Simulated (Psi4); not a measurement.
Input for Psi4:
```
memory 2 GB

molecule mol {
0 2
C     1.047024   -0.592239   -0.007778
C    -0.033474    0.487246   -0.001258
O    -1.283881    0.104237    0.011538
H     0.146305    1.197116    0.849888
H     0.130490    1.191616   -0.860131
H     2.036772   -0.143996   -0.018373
H     0.946215   -1.221511    0.873826
H     0.929965   -1.227162   -0.883301
}

set {
  basis 6-31g
  reference uks
}

energy('b3lyp')
print_variables()
```

Predict the nuclear repulsion energy from Psi4 with B3LYP/6-31G.

75.1041 Eh

Predict the number of basis functions from B3LYP/6-31G.

37

What is the computed total energy (B3LYP/6-31G)?

-154.3247 Eh

Give the <S^2> at the level B3LYP/6-31G.

0.753

What is the computed dipole moment (B3LYP/6-31G)?

2.23 D

These values belong to the state on which the SCF converged, which isn't shown to be the lowest.
